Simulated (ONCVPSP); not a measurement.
**Building the ONCV potential for Ta (Z = 73) (revPBE, fully relativistic).**

ONCVPSP 4.0.1 input, shortened (lines: element, Z, core and valence counts, functional; n l f; lmax; l rc ep ncon nbas qcut; lloc lpopt rc5 dvloc0; l nproj debl; icmod fcfact rcfact), revPBE, fully relativistic:

```
  Ta 73.00   10    4  -102130      upf
    1    0    2.00
    2    0    2.00
    2    1    6.00
    3    0    2.00
    3    1    6.00
    3    2   10.00
    4    0    2.00
    4    1    6.00
    4    2   10.00
    4    3   14.00
    5    0    2.00
    5    1    6.00
    5    2    3.00
    6    0    2.00
    3
    0    1.65    0.00    4    7    6.30
    1    2.20    0.00    4    8    4.90
    2    2.55    0.00    4    8    6.00
    3    2.20    0.29    5    8    5.90
    4    5    1.45    0.00
    0    3    0.60
    1    1    0.90
    2    2    3.60
    3    2    3.60
    3    2.50    1.15
```

Open shells are filled in proportion to 2j + 1.

All-electron outer shells of the reference configuration (revPBE, scalar-relativistic, ld1.x):

```json
{"shell": "5s", "level (eV)": "-72.97", "outermost node (bohr)": "0.54", "outermost maximum (bohr)": "0.98"}
{"shell": "5p", "level (eV)": "-39.37", "outermost node (bohr)": "0.58", "outermost maximum (bohr)": "1.13"}
{"shell": "4f", "level (eV)": "-24.67", "outermost node (bohr)": "–", "outermost maximum (bohr)": "0.44"}
{"shell": "6s", "level (eV)": "-5.39", "outermost node (bohr)": "1.32", "outermost maximum (bohr)": "2.78"}
{"shell": "5d", "level (eV)": "-3.54", "outermost node (bohr)": "0.65", "outermost maximum (bohr)": "1.58"}
```

(1) Estimate the cutoffs (Ha) at which the residual kinetic energy of the hardest occupied pseudo-wave falls to 1 and 0.1 mHa per electron.

(2) Does the potential have ghost states?

(3) Tests: 5s2 5p6 5d3 6s1; 5s2 5p6 5d3 6s0; 5s2 5p6 5d2 6s0; 5s2 5p6 5d4 6s1. Which has the largest error in its energy relative to the reference configuration, and how large is it?

Answers

(1) 17 Ha and 26 Ha. The cutoffs count occupied waves only; projector 2 of the f channel, the hardest unoccupied one, needs 70 Ha at the loose tolerance.

(2) Ghosts flagged at negative energy: s at -992.8 eV, d5/2 at -2007.5 eV; GHOST(+) flagged for s at 548.5 eV. A true bound ghost makes a file unfit for plane-wave use.

(3) 5s2 5p6 5d2 6s0, with +17 meV (all-electron minus pseudo) on +46.71 eV.

Time and hardware: the ONCVPSP run behind this took 10 s of wall time on one thread (processor not recorded).
